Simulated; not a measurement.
Np I, 93 electrons, occupied as [Rn] 5f4 6d1 7s2. Calculated with a radial shooting solver on a logarithmic mesh with Libxc functionals: scalar-relativistic Kohn-Sham, r2SCAN, spin-polarised, spherical densities, finite nucleus; open shells are filled with parallel spins first (spin-orbit coupling, left out, can overturn this in heavy ions); meta-GGA in the generalised Kohn-Sham scheme; Fermi nuclear charge, rms radius 5.7436 fm.

Unscreened Slater integrals over Kohn-Sham orbitals (hartree). They are taken over the spin-up orbitals.

\begin{tabular}{lr}
integral & value \\ \hline
F0(6d,6d) & 0.29335 \\
F2(6d,6d) & 0.14864 \\
F4(6d,6d) & 0.096709 \\
F0(6d,7s) & 0.25203 \\
G2(6d,7s) & 0.099146 \\
F0(6d,5f) & 0.37088 \\
F2(6d,5f) & 0.11928 \\
F4(6d,5f) & 0.063682 \\
G1(6d,5f) & 0.076794 \\
G3(6d,5f) & 0.054765 \\
G5(6d,5f) & 0.040499 \\
F0(6d,6p) & 0.35819 \\
F2(6d,6p) & 0.15651 \\
G1(6d,6p) & 0.16229 \\
G3(6d,6p) & 0.10088 \\
F0(7s,7s) & 0.22976 \\
F0(7s,5f) & 0.28996 \\
G3(7s,5f) & 0.019205 \\
F0(7s,6p) & 0.28328 \\
G1(7s,6p) & 0.026201 \\
F0(5f,5f) & 0.66008 \\
F2(5f,5f) & 0.32210 \\
F4(5f,5f) & 0.20805 \\
F6(5f,5f) & 0.15190 \\
F0(5f,6p) & 0.55720 \\
F2(5f,6p) & 0.25495 \\
G2(5f,6p) & 0.18140 \\
G4(5f,6p) & 0.13158 \\
F0(6p,6p) & 0.50730 \\
F2(6p,6p) & 0.27658 \\
\end{tabular}

Derived for the open shells (J is the average intra-shell exchange parameter used in DFT+U). 5f: F4/F2 = 0.646, F6/F2 = 0.472, J = (286 F2 + 195 F4 + 250 F6)/6435 = 0.02652 hartree. 6d: Racah B = F2/49 - 5 F4/441 = 0.001937 hartree, C = 35 F4/441 = 0.007675 hartree, C/B = 3.96, F4/F2 = 0.651, J = (F2 + F4)/14 = 0.01752 hartree.

The run behind this needed 0.44 s of wall time on one thread (processor not recorded).
